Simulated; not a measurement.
One start relaxed at several levels (unnamed code in def2-TZVP; the program runs unrestricted): [Al(Me)2]+, multiplicity 3.

```xyz
9

Al     0.0228     0.0138     0.0083
C      1.4866     0.2234    -1.2447
H      2.2080    -0.6254    -1.1803
H      2.0901     1.1146    -1.0440
H      1.1791     0.2818    -2.2684
C     -1.5019    -0.2291     1.2268
H     -2.0585    -1.1027     1.0334
H     -2.2430     0.6157     1.1508
H     -1.1831    -0.2920     2.3182
```
Charge +1, spin multiplicity 3.

Bonds are judged by distance (1.2 times the sum of covalent radii, 1.32 for bridging hydrogen, 1.5 where pieces are held stiffly; atoms across a flat four-ring of two O, N, S or halogen bridges, and doubly bridged s-block atoms, are not joined).

The multiplicity alone is fixed; the levels may sit in different spatial states.

| level | first stationary point | lowering from it (kcal/mol) | final structure | point group | Al–C bonds (Å) | C–H bonds (Å) | lowest mode (cm⁻¹) | rough cost (core-s, shared machine) |
|---|---|---|---|---|---|---|---|---|
| r2SCAN | very flat minimum (lowest mode 20 cm⁻¹; its symmetry is not resolved) | 0.0 | same bonds, bent, 94° | C1 | 2.091 to 2.107 | 1.085 to 1.095 | 20 | 500 |
| B3LYP (VWN5) | minimum | 0.0 | same bonds, bent, 95° | C2 | 2.139 | 1.086 to 1.092 | 37 | 500 |
| PBE0 | minimum | 0.0 | same bonds, bent, 94° | C1 | 2.104 to 2.113 | 1.086 to 1.094 | 22 | 400 |

r2SCAN: At this level the state lies 59.4 kcal/mol above the end found at multiplicity 1.
r2SCAN: At the end point <S²> = 2.02.
B3LYP (VWN5): At this level the state lies 61.8 kcal/mol above the end found at multiplicity 1.
B3LYP (VWN5), PBE0: At the end point <S²> = 2.01.
PBE0: At this level the state lies 62.4 kcal/mol above the end found at multiplicity 1.
